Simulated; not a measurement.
Hs, 108 electrons, occupied as [Rn] 5f14 6d6.25 7s1.75 (fractional occupations, a model configuration).

All-electron calculation, scalar-relativistic Kohn-Sham, PBE, spin-unpolarised, spherical densities, point nucleus. Program: a radial shooting solver on a logarithmic mesh with Libxc functionals.

Energy parts (eV):
| part | energy |
|---|---|
| total | -1159883.74 |
| kinetic | 1509515.73 |
| electron-nucleus | -3069563.21 |
| Hartree | 417517.96 |
| exchange-correlation | -17354.21 |

Orbitals (lengths in bohr, moments of r in powers of bohr; <r^-3> diverges for s and p1/2; r(90%) holds 90 % of the orbital's charge):
orbital  occ.  eigenvalue (eV)  r(90%)  <r^-3>      <r^2>
1s          2        -175161.4  0.0198       -  0.0001580
2s          2        -35029.58  0.0693       -   0.002312
2p          6        -26822.10  0.0717   97690   0.002341
3s          2        -9281.499   0.169       -    0.01500
3p          6        -7083.555   0.185   25310    0.01764
3d         10        -5677.330   0.175    2337    0.01498
4s          2        -2589.980   0.349       -    0.06728
4p          6        -1879.427   0.392    7223    0.08398
4d         10        -1343.728   0.413   625.4    0.09056
4f         14        -831.1018   0.408   146.3    0.08289
5s          2        -641.8866   0.683       -     0.2641
5p          6        -408.9330   0.793    1995     0.3521
5d         10        -217.7837   0.919   149.9     0.4597
6s          2        -105.2324    1.44       -      1.164
6p          6         -46.7863    1.86   353.2      1.884
5f         14         -42.5358    1.23   23.35     0.7560
7s       1.75          -7.6651    4.10       -      8.796
6d       6.25          -4.9293    3.30   11.90      5.304
7p          0          -1.0537    7.82   15.41      29.66

The highest occupied level is 6d at -4.929 eV. Summed over all electrons, <r^2> = 83.01 bohr^2, which gives a Langevin (diamagnetic) susceptibility term of -65.7 x 10^-6 cm^3/mol.

Cost: the calculation behind this took 0.22 s of wall time on one thread of Arm Neoverse V2. The host was shared, so the time is rough.
